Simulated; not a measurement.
Reactions of C2H6OSi2 (`O[SiH2]C#C[SiH3]`).

Gas-phase electronic energies from the program, PBE0-D4/def2-TZVP geometries. CBS: MP2 limit from def2 TZ/QZ plus the TZ coupled-cluster correction, frozen cores. This one scheme is used for every species. def2 core potentials past Kr. For Ge, Sn outer-core shells are correlated without core-valence functions, which leaves a few kJ/mol of doubt a bond. Scalar relativity is left out up to krypton. Each species was taken in one conformer, which may not be the lowest. Close contacts that the SMILES don't draw, and that count in the energies: O···B 1.68 Å in `BCO`.

(1) Order these by ΔE at CCSD(T)/CBS, lowest first. (An estimate is asked.)
A. `O[SiH2]C#C[SiH3]` + `BCO` → `BCO[SiH3]` + `C#C[SiH2]O`
B. `O[SiH2]C#C[SiH3]` + `[CH3][SnH2][CH3]` → `[CH3][SnH2][SiH2]O` + `CC#C[SiH3]`
C. `O[SiH2]C#C[SiH3]` + `[OH][GeH3]` → `[OH][GeH2][C]#C[SiH3]` + `O[SiH3]`
D. `O[SiH2]C#C[SiH3]` + `OCO` → `OCO[SiH2]O` + `C#C[SiH3]`
E. `O[SiH2]C#C[SiH3]` + `N[Si](O)(O)O` → `O[SiH2]N[Si](O)(O)O` + `C#C[SiH3]`
F. `O[SiH2]C#C[SiH3]` + `O=C[SiH2]BO` → `O[SiH](O)C#C[SiH3]` + `B[SiH2]C=O`
G. `O[SiH2]C#C[SiH3]` + `CBN[SiH3]` → `CBN([SiH3])[SiH3]` + `C#C[SiH2]O`

Largest T1 diagnostic: 0.017, for `O=C[SiH2]BO`.

Results:

(1) D (-16.5 kcal/mol), A (-11.7 kcal/mol), E (-9.6 kcal/mol), G (-0.6 kcal/mol), C (+4.6 kcal/mol), B (+7.0 kcal/mol), F (+12.0 kcal/mol).

Wall times of runs on species here: PBE0-D4/def2-TZVP vibrational analysis (14 runs), 11 s to 3.5 min each. They ran on 2 to 4 threads of various AMD EPYC, Arm Neoverse and Intel Xeon processors (where recorded), plus one NVIDIA H100 GPU for 2 of the runs. Some shared hosts and GPUs; development build.
